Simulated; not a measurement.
The numbers below are computed, except where a source is named.
Question: No85+, configuration [Ne] 3s2 3p5. Level of theory: scalar-relativistic Kohn-Sham, r2SCAN, spin-polarised, spherical densities, finite nucleus; open shells are filled with parallel spins first (spin-orbit coupling, left out, can overturn this in heavy ions); meta-GGA in the generalised Kohn-Sham scheme; Fermi nuclear charge, rms radius 5.9 fm (estimated from 0.836 A^(1/3) + 0.57 fm) (a radial shooting solver on a logarithmic mesh with Libxc functionals). Some entries of the table are withheld. Estimate them.

orbital  occ.  eigenvalue (eV)  <r> (bohr)
1s up       1        -158320.4     0.01161
1s down     1        -158311.6     0.01161
2s up       1        -37258.99     0.04832
2s down     1        -37255.82     0.04832
2p up       3        -31294.52     0.04640
2p down     3        -31288.32     0.04640
3s up       1        -14684.87      0.1196
3s down     1        -14665.47      0.1196
3p up       3        -12985.57      0.1236
3p down     2        -12966.30      0.1237
3d up       0              (1)         (2)
3d down     0              (3)         (4)
4s up       0        -7638.474      0.2268
4s down     0        -7629.224      0.2271
4p up       0        -6962.385      0.2374
4p down     0        -6954.452      0.2377

Answer: 
(1) 3d up eigenvalue (eV): -11955.20
(2) 3d up <r> (bohr): 0.1111
(3) 3d down eigenvalue (eV): -11939.62
(4) 3d down <r> (bohr): 0.1111

The run behind this took 0.14 s of wall time on one thread (processor not recorded).
